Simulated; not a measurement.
Reactions of CH$_{9}$GeNSi, SMILES `C[NH][GeH2][SiH3]`.

Gas-phase electronic energies from the program, PBE0-D4/def2-TZVP geometries. CBS: MP2 limit from def2 TZ/QZ plus the TZ coupled-cluster correction, frozen cores. This one scheme is used for every species. DFT in def2-TZVPP. For Ge outer-core shells are correlated without core-valence functions, which leaves a few kJ/mol of doubt a bond. Scalar relativity is left out up to krypton. Each species was taken in one conformer, which may not be the lowest.

```csv
reaction,ωB97X-V (eV),PBE-D4 (eV),r2SCAN-D4 (eV),ωB97M-V (eV),CCSD(T)/CBS(def2) (eV)
`C[NH][GeH2][SiH3]` + `[NH2][AlH][OH]` → `[OH][AlH][NH][SiH3]` + `C[NH][GeH3]`,-0.40,-0.22,-0.34,-0.42,-0.39
`C[NH][GeH2][SiH3]` + `CSBO` → `CSBO[SiH3]` + `C[NH][GeH3]`,-0.76,-0.53,-0.71,-0.77,-0.77
`C[NH][GeH2][SiH3]` + `NC(O)O` → `OC(O)N[SiH3]` + `C[NH][GeH3]`,-0.26,-0.07,-0.19,-0.28,-0.24
`C[NH][GeH2][SiH3]` + `C[SiH2]BO` → `C[SiH2]BO[SiH3]` + `C[NH][GeH3]`,-0.67,-0.42,-0.60,-0.68,-0.67
`C[NH][GeH2][SiH3]` + `CO[SiH](O)F` → `CO[SiH](F)O[SiH3]` + `C[NH][GeH3]`,-0.93,-0.67,-0.86,-0.94,-0.93
`C[NH][GeH2][SiH3]` + `C#CO` → `C#C[O][GeH2][SiH3]` + CH₃NH₂,-0.48,-0.45,-0.49,-0.48,-0.45
`C[NH][GeH2][SiH3]` + `O[SiH](S)Cl` → `[SiH3]O[SiH](S)Cl` + `C[NH][GeH3]`,-0.91,-0.65,-0.83,-0.92,-0.91
```

Largest T1 diagnostic: 0.013, for `C#C[O][GeH2][SiH3]`.

Wall-clock times of runs on species here (5 to 14 atoms): PBE-D4/def2-TZVPP single point (17 runs), 0.5 to 4 s each on 2 to 4 threads, plus one NVIDIA H100 GPU for one of the runs; PBE0-D4/def2-TZVP vibrational analysis (12 runs), 10 s to 4 min each on 2 to 4 threads. They ran on various AMD EPYC, Arm Neoverse and Intel Xeon processors (where recorded). Some hosts and some GPUs were shared, so the times are rough. The program was a development build.
